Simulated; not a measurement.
Species: I. Configuration: [Kr] 4d8 5s2 5p5 6p2 (not the ground configuration). Method: scalar-relativistic Kohn-Sham, PBE, spin-unpolarised, spherical densities, point nucleus; computed with a radial shooting solver on a logarithmic mesh with Libxc functionals.

Local quantities along the radius. ELF = 1/(1 + alpha^2) is the electron localisation function; alpha = (tau - tau_W)/tau_unif compares the Pauli kinetic energy density with that of the uniform gas. tau is taken from the large components.

| r (bohr) | ELF | alpha |
|---|---|---|
| 0.002095 | 0.999 | 0.02505 |
| 0.002458 | 0.999 | 0.02611 |
| 0.002862 | 0.999 | 0.02748 |
| 0.003359 | 0.999 | 0.02940 |
| 0.003941 | 0.999 | 0.03194 |
| 0.004625 | 0.999 | 0.03533 |
| 0.005385 | 0.998 | 0.03962 |
| 0.006319 | 0.998 | 0.04570 |
| 0.007415 | 0.997 | 0.05411 |
| 0.008702 | 0.996 | 0.06599 |
| 0.01013 | 0.993 | 0.08220 |
| 0.01189 | 0.989 | 0.1075 |
| 0.01395 | 0.979 | 0.1464 |
| 0.01637 | 0.958 | 0.2084 |
| 0.01906 | 0.916 | 0.3030 |
| 0.02237 | 0.823 | 0.4638 |
| 0.02625 | 0.662 | 0.7147 |
| 0.0308 | 0.474 | 1.053 |
| 0.03614 | 0.348 | 1.369 |
| 0.04208 | 0.321 | 1.456 |
| 0.04938 | 0.390 | 1.252 |
| 0.05795 | 0.534 | 0.9345 |
| 0.068 | 0.675 | 0.6942 |
| 0.07917 | 0.746 | 0.5839 |
| 0.0929 | 0.740 | 0.5932 |
| 0.109 | 0.634 | 0.7592 |
| 0.1279 | 0.446 | 1.114 |
| 0.1489 | 0.326 | 1.439 |
| 0.1748 | 0.363 | 1.324 |
| 0.2051 | 0.544 | 0.9149 |
| 0.2407 | 0.711 | 0.6380 |
| 0.2802 | 0.766 | 0.5526 |
| 0.3288 | 0.701 | 0.6539 |
| 0.3859 | 0.438 | 1.132 |
| 0.4528 | 0.205 | 1.970 |
| 0.5272 | 0.268 | 1.652 |
| 0.6186 | 0.587 | 0.8383 |
| 0.726 | 0.750 | 0.5768 |
| 0.852 | 0.714 | 0.6334 |
| 0.9998 | 0.519 | 0.9631 |
| 1.164 | 0.299 | 1.531 |
| 1.366 | 0.261 | 1.685 |
| 1.603 | 0.469 | 1.065 |
| 1.881 | 0.720 | 0.6229 |
| 2.19 | 0.784 | 0.5250 |
| 2.57 | 0.654 | 0.7281 |
| 3.016 | 0.230 | 1.831 |
| 3.539 | 0.031 | 5.552 |
| 4.12 | 0.026 | 6.152 |
| 4.835 | 0.141 | 2.463 |
| 5.673 | 0.386 | 1.261 |
| 6.658 | 0.461 | 1.080 |
| 7.751 | 0.396 | 1.234 |
| 9.096 | 0.249 | 1.739 |
| 10.67 | 0.105 | 2.925 |
| 12.53 | 0.028 | 5.937 |
| 14.58 | 0.005 | 14.24 |
| 17.11 | 0.000 | 45.41 |

On this mesh the ELF has minima near r = 0.042, 0.15, 0.45, 1.4, 4.1 bohr, which separate the shells, and maxima near 0.079 (0.75), 0.28 (0.77), 0.73 (0.75), 2.2 (0.78), 6.7 (0.46).

Self-consistent cycle (total energy in hartree, residual of the potential): 1: -7111.087174, 3e+00; 2: -7111.669240, 2e+00; 3: -7111.860317, 4e-01; 4: -7111.878730, 1e-02; 5: -7111.878553, 4e-03; 6: -7111.878497, 4e-04; 7: -7111.878458, 1e-04; 8: -7111.878458, 1e-05; 9: -7111.878458, 2e-06; 10: -7111.878458, 1e-06; 11: -7111.878458, 2e-06; 12: -7111.878458, 6e-09.

The calculation behind this needed 0.17 s on one thread of Arm Neoverse N1. The host was shared with other jobs, which can slow a run.
